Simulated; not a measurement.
The input (input.yaml):

```yaml
crystal:
  lattice:
    - [7.53, 0.0, 0.0]
    - [-3.765, 6.521171, 0.0]
    - [0.0, 0.0, 12.0]
  atoms:
    - { symbol: B, position: [0.0, 0.0, 0.08333333] }
    - { symbol: "N", position: [0.22222222, 0.11111112, 0.08333333] }
    - { symbol: B, position: [1.0e-08, 0.33333335, 0.08333333] }
    - { symbol: "N", position: [0.22222223, 0.44444446, 0.08333333] }
    - { symbol: B, position: [1.0e-08, 0.6666667, 0.08333333] }
    - { symbol: "N", position: [0.22222224, 0.77777781, 0.08333333] }
    - { symbol: B, position: [0.33333333, 0.0, 0.08333333] }
    - { symbol: "N", position: [0.55555556, 0.11111112, 0.08333333] }
    - { symbol: B, position: [0.33333334, 0.33333335, 0.08333333] }
    - { symbol: "N", position: [0.55555557, 0.44444446, 0.08333333] }
    - { symbol: B, position: [0.33333335, 0.6666667, 0.08333333] }
    - { symbol: "N", position: [0.55555557, 0.77777781, 0.08333333] }
    - { symbol: B, position: [0.66666667, 0.0, 0.08333333] }
    - { symbol: "N", position: [0.88888889, 0.11111112, 0.08333333] }
    - { symbol: B, position: [0.66666667, 0.33333335, 0.08333333] }
    - { symbol: "N", position: [0.8888889, 0.44444446, 0.08333333] }
    - { symbol: B, position: [0.66666668, 0.6666667, 0.08333333] }
    - { symbol: "N", position: [0.88888891, 0.77777781, 0.08333333] }
    - { symbol: H, position: [-0.03703702, 0.81481485, 0.16], spin: 1.0 }
magnetization:
  spin_polarized: true
basis:
  ecutwfc: 420.0
kpoints:
  mp_grid: { grid: [2, 2, 1] }
hamiltonian:
  xc: pbe
scf:
  occupations: { method: gaussian, width: 0.02 }
  lower_state_search: "off"
relax:
  f_tol: 0.03
  max_steps: 60
  adjacent_minimum: "off"
```

Launched with:

```bash
$ dft run input.yaml --threads 2 --pin off --max-ram 5120MiB --backend cpu --events-out ev --progress --plain --runs-dir out
```

Hardware: 2 threads of Intel(R) Xeon(R) CPU @ 2.80GHz (Skylake/Cascade Lake) (shared host).

Task: Roughly how long does this run take, and how much memory?

Result: 51 s, with a peak of 0.99 GiB, for 9 ionic steps.
